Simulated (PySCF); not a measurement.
**Astatine: a sound run and one with changed settings**

Sound run: At [Xe] 4f14 5d10 6s2 6p5, At⁺ [Xe] 4f14 5d10 6s2 6p4. Computed with PySCF 2.14 in def2-TZVP with the def2 core potential (60 electrons) (6s5p3d2f, 50 functions), with a scalar-relativistic core potential. In the sound run the correlated levels freeze 5s2 5p6 5d10 outside the core potential. The sound run starts from symmetry-adapted Hartree-Fock orbitals and uses a fine grid where one is needed.

Changed run: all electrons correlated in a basis built for the valence shell.

```json
{"species": "At", "method": "MP2", "sound run (hartree)": "-261.46059", "changed run (hartree)": "-261.95266", "converged": "yes"}
{"species": "At⁺", "method": "MP2", "sound run (hartree)": "-261.10587", "changed run (hartree)": "-261.59277", "converged": "yes"}
```

Ionisation energy of At:

```csv
method,sound run (eV),changed run (eV)
UHF,8.977,8.977
MP2,9.652,9.793
SCS-MP2,9.656,9.743
```

A valence basis has no tight correlating functions, so it recovers only part of the core correlation, and not evenly between atom and ion.

For comparison, NIST gives 9.318 eV between the lowest levels.

Cost: 12 of the runs behind this (PySCF) took 0.04 to 2.2 s of wall time each (median 0.65 s), on one thread of Arm Neoverse V1. The hosts were shared with other jobs. Work shared with other runs, such as the integrals, isn't counted.
